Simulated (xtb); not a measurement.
xtb input:

```bash
xtb mol.xyz --gfn 1 --opt tight --chrg 1 --uhf 0
```
mol.xyz:
```
3

Au    -0.00000000    -0.00000000    -0.38970877
O      0.00000000     0.00000000     2.67694241
C      0.00000000     0.00000000     1.56190893
```

Task: Which total energy does the run end on?

Result: -10.16631 Eh (GFN1-xTB).
